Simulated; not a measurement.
Reactions of CH5BrSSi, SMILES `C[SiH](S)Br`.

Program: an electronic-structure code. Geometries: PBE0-D4/def2-TZVP. ΔE: electronic, gas phase. CCSD(T)/CBS adds triple-zeta CCSD(T) − MP2 to the extrapolated MP2 energy (def2 sets, frozen cores). This one scheme is used for every species. For Br, Ga outer-core shells are correlated without core-valence functions, which leaves a few kJ/mol of doubt a bond. Scalar relativity is left out up to krypton. One conformer a species, not always the lowest. Close contacts that the SMILES don't draw, and that count in the energies: Ga···S 2.78 Å in `C[SiH](S)[GaH2]`.

(1) Order these by ΔE at CCSD(T)/CBS, lowest first. (An estimate is asked.)
A. `C[SiH](S)Br` + `[GaH3]` → `C[SiH](S)[GaH2]` + HBr
B. `C[SiH](S)Br` + H₂O → `C[SiH](O)Br` + H₂S
C. `C[SiH](S)Br` + CH₃SH → `CS[SiH](C)S` + HBr
D. `C[SiH](S)Br` + `O[SiH3]` → `C[SiH](S)O[SiH3]` + HBr

Largest T1 diagnostic: 0.013, for `C[SiH](S)[GaH2]`.

Results:

(1) B (-37.6 kJ/mol), D (-20.9 kJ/mol), C (+33.7 kJ/mol), A (+84.4 kJ/mol).

Wall times of runs on species here: PBE0-D4/def2-TZVP vibrational analysis (10 runs), 0.8 s to 4 min each. They ran on 2 to 4 threads of various AMD EPYC, Arm Neoverse and Intel Xeon processors (where recorded). Some shared hosts; development build.
